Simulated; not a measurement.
The gradient vanishes at this geometry of [GeH3O3]+.

```xyz
7

O     -1.3364    -0.9929    -0.7835
Ge    -0.0638    -0.1524    -0.0554
O     -0.2246     1.5274     0.1590
O      1.2268    -1.1681     0.3623
H     -2.1108    -0.4633    -1.0478
H      0.5005     2.0245     0.5767
H      2.0084    -0.7752     0.7887
```
Charge +1, spin multiplicity 1.

Problem. A frequency calculation with frozen-core MP2/def2-TZVP, restricted follows. What does it show?

Solution. Minimum. Harmonic wavenumbers (cm⁻¹): 214, 224, 230, 292, 373, 419, 765, 824, 847, 905, 944, 951, 3729, 3740, 3753.
